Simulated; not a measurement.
All-electron atom: Eu IV in [Xe] 4f6. Method: scalar-relativistic Kohn-Sham, PBEsol, spin-unpolarised, spherical densities, point nucleus; computed with a radial shooting solver on a logarithmic mesh with Libxc functionals.

Normalised radial functions P(r) = r R(r), r in bohr:

r,4d,5s
0.001603,0.0000,0.0618
0.002429,0.0001,0.0843
0.003683,0.0003,0.1113
0.005582,0.0009,0.1393
0.008462,0.0028,0.1594
0.01283,0.0086,0.1537
0.01945,0.0254,0.0967
0.02948,0.0701,-0.0294
0.04468,0.1761,-0.1911
0.06774,0.3822,-0.2521
0.1027,0.6614,-0.0419
0.1557,0.7790,0.3175
0.2359,0.3228,0.2450
0.3577,-0.7000,-0.3784
0.5422,-1.3697,-0.4203
0.8219,-1.0276,0.5160
1.246,-0.3615,1.0226
1.889,-0.0532,0.5884
2.863,-0.0024,0.1246
4.34,0.0000,0.0076

4d: eigenvalue -166.29 eV, 1 radial node at r = 0.273 bohr, <r> = 0.652 bohr, 90 % of the charge inside 0.979 bohr. 5s: eigenvalue -72.934 eV, 4 radial nodes at r = 0.0272, 0.108, 0.282, 0.669 bohr, <r> = 1.35 bohr, 90 % of the charge inside 1.94 bohr.

The calculation behind this took 0.21 s (wall time) on one thread (processor not recorded).
